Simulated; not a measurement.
Results of a calculation; reference values are marked as such.
Species: the radon ion Rn72+. Configuration: [Ne] 3s2 3p2. Level of theory: non-relativistic Kohn-Sham, RPBE, spin-polarised, spherical densities, point nucleus; open shells are filled with parallel spins first (spin-orbit coupling, left out, can overturn this in heavy ions); relativity is left out, which matters for an element this heavy (a radial shooting solver on a logarithmic mesh with Libxc functionals).

Local quantities along the radius. ELF = 1/(1 + alpha^2) is the electron localisation function; alpha = (tau - tau_W)/tau_unif compares the Pauli kinetic energy density with that of the uniform gas (summed over spins).

r (bohr)     ELF    alpha
0.0005831  1.000  0.01921
0.0006522  1.000  0.01952
0.0007237  1.000  0.01985
0.0008095  1.000  0.02024
0.0008982  1.000  0.02066
0.001005   1.000  0.02118
0.001115   1.000  0.02172
0.001247   1.000  0.02240
0.001384   0.999  0.02312
0.001547   0.999  0.02402
0.001731   0.999  0.02506
0.001921   0.999  0.02619
0.002148   0.999  0.02762
0.002384   0.999  0.02918
0.002666   0.999  0.03117
0.002958   0.999  0.03337
0.003309   0.999  0.03623
0.003672   0.998  0.03945
0.004107   0.998  0.04369
0.004593   0.998  0.04899
0.005097   0.997  0.05515
0.005701   0.996  0.06356
0.006326   0.995  0.07361
0.007075   0.992  0.08775
0.007851   0.989   0.1051
0.008781   0.983   0.1304
0.009744   0.974   0.1625
0.0109     0.958   0.2106
0.01219    0.928   0.2790
0.01353    0.880   0.3687
0.01513    0.797   0.5040
0.01679    0.687   0.6748
0.01878    0.548   0.9088
0.02083    0.429    1.153
0.0233     0.343    1.383
0.02586    0.311    1.489
0.02892    0.328    1.432
0.03235    0.398    1.230
0.0359     0.502   0.9954
0.04015    0.629   0.7685
0.04455    0.728   0.6110
0.04983    0.800   0.5001
0.05529    0.835   0.4451
0.06185    0.840   0.4358
0.06862    0.808   0.4872
0.07676    0.700   0.6554
0.08585    0.478    1.045
0.09526    0.262    1.679
0.1066     0.155    2.334
0.1182     0.165    2.253
0.1322     0.302    1.519
0.1467     0.552   0.9008
0.1641     0.776   0.5371
0.1821     0.866   0.3932
0.2037     0.891   0.3505
0.2278     0.871   0.3842
0.2528     0.807   0.4883
0.2828     0.651   0.7315
0.3138     0.404    1.214
0.3509     0.145    2.424
0.3894     0.034    5.324
0.4356     0.005    14.71
0.4833     0.000    44.93
0.5406     0.000    183.5

On this mesh the ELF has minima near r = 0.026, 0.11 bohr, which separate the shells, and maxima near 0.062 (0.84), 0.20 (0.89).

Cost: the run behind this needed 0.09 s of wall time on one thread of Arm Neoverse V2. The host was shared with other jobs.
